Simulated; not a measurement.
Values are calculated unless marked as measured or tabulated.
Rb3+, configuration [Ar] 3d10 4s2 4p4.

Level of theory: scalar-relativistic Kohn-Sham, LDA (Slater exchange, Perdew-Wang correlation), spin-polarised, spherical densities, finite nucleus; open shells are filled with parallel spins first (spin-orbit coupling, left out, can overturn this in heavy ions); Fermi nuclear charge, rms radius 4.2036 fm (a radial shooting solver on a logarithmic mesh with Libxc functionals).

Energy parts (eV):
total: -80953.731
kinetic: 82884.643
electron-nucleus: -194020.767
Hartree: 32795.580
exchange-correlation: -2613.186

Orbitals (lengths in bohr, moments of r in powers of bohr; <r^-3> diverges for s and p1/2; r(max) is where P^2 peaks):
orbital  occ.  eigenvalue (eV)  <r^-3>   r(max)       <r^4>
1s up       1        -15046.35       -  0.02632  0.00001240
1s down     1        -15046.12       -  0.02632  0.00001239
2s up       1        -2041.504       -   0.1498    0.002412
2s down     1        -2041.347       -   0.1498    0.002411
2p up       3        -1815.603    1642   0.1196    0.001736
2p down     3        -1815.385    1642   0.1196    0.001736
3s up       1        -332.7067       -   0.4514      0.1424
3s down     1        -332.4081       -   0.4514      0.1419
3p up       3        -260.2355   249.7   0.4464      0.1662
3p down     3        -259.9010   249.9   0.4465      0.1653
3d up       5        -139.9032   31.01   0.3918      0.2354
3d down     5        -139.5134   31.09   0.3917      0.2315
4s up       1         -65.0960       -    1.234       7.167
4s down     1         -63.1116       -    1.231       7.281
4p up       3         -47.7764   30.29    1.367       12.09
4p down     1         -45.8461   30.03    1.367       12.62
4d up       0         -24.1856   2.219    1.821       47.21
4d down     0         -22.7556   2.041    1.863       54.63
5s up       0         -21.3274       -    2.978       182.6
5s down     0         -20.7826       -    3.025       196.0

The highest occupied level is 4p down at -45.846 eV. The electron density at the nucleus is 5.554e+04 e/bohr^3 (large components only). Spin moment in Bohr magnetons: 2. Summed over all electrons, <r^2> = 21.69 bohr^2, which gives a Langevin (diamagnetic) susceptibility term of -17.2 x 10^-6 cm^3/mol. The density falls to 0.001 e/bohr^3 at r = 3.20 bohr. The spin density at the nucleus is -0.6651 e/bohr^3 (1s -0.3766, 2s 0.0659, 3s -0.0944, 4s -0.2600). For comparison, the ionisation energy in NIST's Atomic Spectra Database is 52.2 eV (semi-empirical). In exact Kohn-Sham theory the highest level is minus the ionisation energy, but local and semilocal functionals leave it too shallow, through self-interaction and a potential that decays too fast; potentials with the right tail come closer.

Run time: the calculation behind this took 0.18 s of wall time on one thread (processor not recorded).
